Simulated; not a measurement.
At70+, 15 electrons, occupied as [Ne] 3s2 3p3 (the NIST ground configuration). Calculated with a radial shooting solver on a logarithmic mesh with Libxc functionals: non-relativistic Kohn-Sham, TPSS, spin-polarised, spherical densities, point nucleus; open shells are filled with parallel spins first (spin-orbit coupling, left out, can overturn this in heavy ions); meta-GGA in the generalised Kohn-Sham scheme; relativity is left out, which matters for an element this heavy.

Unscreened Slater integrals over Kohn-Sham orbitals (hartree). They are taken over the spin-up orbitals.

F0(3p,3p): 5.5269
F2(3p,3p): 2.7810
F0(3p,3s): 5.3416
G1(3p,3s): 3.3691
F0(3p,2p): 7.2622
F2(3p,2p): 1.9244
G0(3p,2p): 0.74816
G2(3p,2p): 0.84042
F0(3p,2s): 6.9906
G1(3p,2s): 0.61885
F0(3s,3s): 5.1938
F0(3s,2p): 6.7966
G1(3s,2p): 0.72083
F0(3s,2s): 6.6108
G0(3s,2s): 0.57069
F0(2p,2p): 14.602
F2(2p,2p): 7.0210
F0(2p,2s): 13.133
G1(2p,2s): 7.2631
F0(2s,2s): 12.232

Derived for the open shells (J is the average intra-shell exchange parameter used in DFT+U). 3p: J = F2/5 = 0.5562 hartree.

Timing: the calculation behind this took 0.09 s of wall time on one thread (processor not recorded).
